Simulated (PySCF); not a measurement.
This PySCF input asks for the NMR shieldings of `c1c(OC(C)C)sc(Br)c1`, C7H9BrOS; the geometry comes from GFN2-xTB.

```python
import basis_set_exchange as bse
import numpy as np
from pyscf import gto, dft
from pyscf.prop import nmr

atoms = """
C    -2.734198   -0.518500   -0.240121
C    -1.421456    0.185416    0.073627
C    -1.237210    1.443012   -0.771488
O    -0.379547   -0.754190   -0.193774
C     0.829975   -0.533631    0.325707
C     1.969395   -1.187017   -0.038521
C     3.098123   -0.804523    0.720349
C     2.803618    0.139970    1.646073
Br    3.982941    0.947265    2.866890
S     1.123512    0.588856    1.634640
H    -2.835224   -1.412232    0.369171
H    -3.567430    0.147380   -0.037906
H    -2.753476   -0.808736   -1.286901
H    -1.387496    0.449682    1.142428
H    -0.284401    1.918699   -0.550714
H    -1.260826    1.182290   -1.826704
H    -2.034449    2.149184   -0.560285
H     1.994377   -1.915969   -0.825851
H     4.083968   -1.207704    0.576244
"""
names = dict.fromkeys(["C", "O", "Br", "S", "H"], "pcSseg-1")
basis = {el: gto.basis.parse(bse.get_basis(n, elements=[el], fmt="nwchem")) for el, n in names.items()}
mol = gto.M(atom=atoms, basis=basis, charge=0, verbose=0)
mf = dft.RKS(mol, xc="PBE0")
mf.grids.level = 2
mf.grids.alignment = dft.numint.BLKSIZE   # the property module wants whole blocks of grid points
mf.conv_tol = 1e-9
mf.kernel()

calc = nmr.RKS(mf)   # GIAO
C = mf.mo_coeff
Co = C[:, mf.mo_occ > 0]
resp = mf.gen_response(singlet=True, hermi=2)
def vind(x):   # induced exchange potential for any number of trial vectors
    d = np.einsum("pi,xij,qj->xpq", C, 2 * x.reshape(-1, C.shape[1], Co.shape[1]), Co, optimize=True)
    return np.einsum("xpq,pi,qj->xij", resp(d - d.transpose(0, 2, 1)), C, Co, optimize=True).ravel()
mo1, _ = nmr.rhf.solve_mo1(calc, with_cphf=vind)
sigma = calc.kernel(mo1)
for i, s in enumerate(sigma):   # ppm
    w = np.linalg.eigvalsh((s + s.T) / 2)
    print("%2d %-2s iso %8.1f  s11 %8.1f  s22 %8.1f  s33 %8.1f" % (i, mol.atom_pure_symbol(i), w.mean(), *w))
```

Problem. What are the results?

Solution. 
```
 0 C  iso    162.1  s11    144.6  s22    154.8  s33    187.1
 1 C  iso    108.4  s11     77.1  s22     92.9  s33    155.3
 2 C  iso    164.7  s11    147.7  s22    158.9  s33    187.5
 3 O  iso    177.1  s11     91.4  s22    202.1  s33    237.7
 4 C  iso     14.2  s11    -47.1  s22     21.4  s33     68.4
 5 C  iso     77.8  s11     18.7  s22     69.3  s33    145.3
 6 C  iso     51.9  s11    -31.9  s22     49.9  s33    137.8
 7 C  iso     63.6  s11    -14.5  s22     95.1  s33    110.2
 8 Br iso   2105.6  s11   1535.3  s22   1844.9  s33   2936.6
 9 S  iso    294.7  s11    148.5  s22    325.9  s33    409.8
10 H  iso     30.0  s11     25.6  s22     28.0  s33     36.4
11 H  iso     30.6  s11     26.3  s22     28.2  s33     37.3
12 H  iso     30.2  s11     26.8  s22     28.3  s33     35.5
13 H  iso     27.6  s11     23.5  s22     28.7  s33     30.5
14 H  iso     29.7  s11     23.6  s22     31.6  s33     33.8
15 H  iso     30.7  s11     27.8  s22     27.9  s33     36.2
16 H  iso     30.8  s11     27.0  s22     28.1  s33     37.4
17 H  iso     25.4  s11     21.5  s22     25.7  s33     29.1
18 H  iso     24.8  s11     21.0  s22     24.1  s33     29.3
```

These numbers come from an equivalent density-fitted implementation of the same equations, which agrees with the script to about 0.01 ppm for H and up to a few tenths of a ppm for heavy atoms, so last digits may differ.

Relativistic effects, spin–orbit coupling among them, are left out; they matter for Br and for the light atoms bonded to it.

Size and cost of the density-fitted run: 246 basis functions, 98 s wall time on 1 thread of an Arm Neoverse N1, shared host.
